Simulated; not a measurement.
Th2+, 88 electrons, occupied as [Xe] 4f14 5d10 5f1 6s1.75 6p6 6d1 6f0.25 (fractional occupations, a model configuration). Calculated with a radial shooting solver on a logarithmic mesh with Libxc functionals: scalar-relativistic Kohn-Sham, PBE, spin-polarised, spherical densities, point nucleus; open shells are filled with parallel spins first (spin-orbit coupling, left out, can overturn this in heavy ions).

Local quantities along the radius. ELF = 1/(1 + alpha^2) is the electron localisation function; alpha = (tau - tau_W)/tau_unif compares the Pauli kinetic energy density with that of the uniform gas (summed over spins). tau is taken from the large components.

```
   r/bohr * ELF (the largest magnitude, 1, reaches the edge; | marks zero)
 0.001094 |                                                      *
 0.001531 |                                                      *
 0.002142 |                                                      *
 0.002997 |                                                      *
 0.004161 |                                                      *
 0.005822 |                                                     *
 0.008147 |                                                   *
   0.0114 |                                          *
  0.01595 |                       *
  0.02232 |                  *
  0.03124 |                                 *
  0.04371 |                                        *
  0.06117 |                           *
   0.0856 |                    *
   0.1188 |                                     *
   0.1663 |                            *
   0.2327 |                   *
   0.3256 |                                      *
   0.4556 |                        *
   0.6376 |                        *
   0.8922 |                                 *
    1.248 |                  *
    1.747 |                                 *
    2.445 |                            *
    3.421 |    *
    4.749 *
    6.645 *
    9.299 *
    13.01 *
```

On this mesh the ELF has minima near r = 0.019, 0.072, 0.20, 0.54, 1.2 bohr, which separate the shells, and maxima near 0.044 (0.74), 0.14 (0.69), 0.33 (0.72), 0.75 (0.64), 2.1 (0.65).

Self-consistent cycle (total energy in hartree, residual of the potential): 1: -26432.74169, 2e+01; 2: -26444.69318, 9e+00; 3: -26446.76525, 1e+00; 4: -26446.46333, 3e-01; 5: -26446.47590, 1e-01; 6: -26446.48763, 3e-02; 7: -26446.48796, 2e-03; 8: -26446.48798, 2e-04; 9: -26446.48798, 6e-05; 10: -26446.48798, 3e-05; 11: -26446.48798, 2e-06; 12: -26446.48798, 1e-07; 13: -26446.48798, 3e-08; 14: -26446.48798, 5e-09.

Time and hardware: the calculation behind this took 0.43 s (wall time) on one thread (processor not recorded).
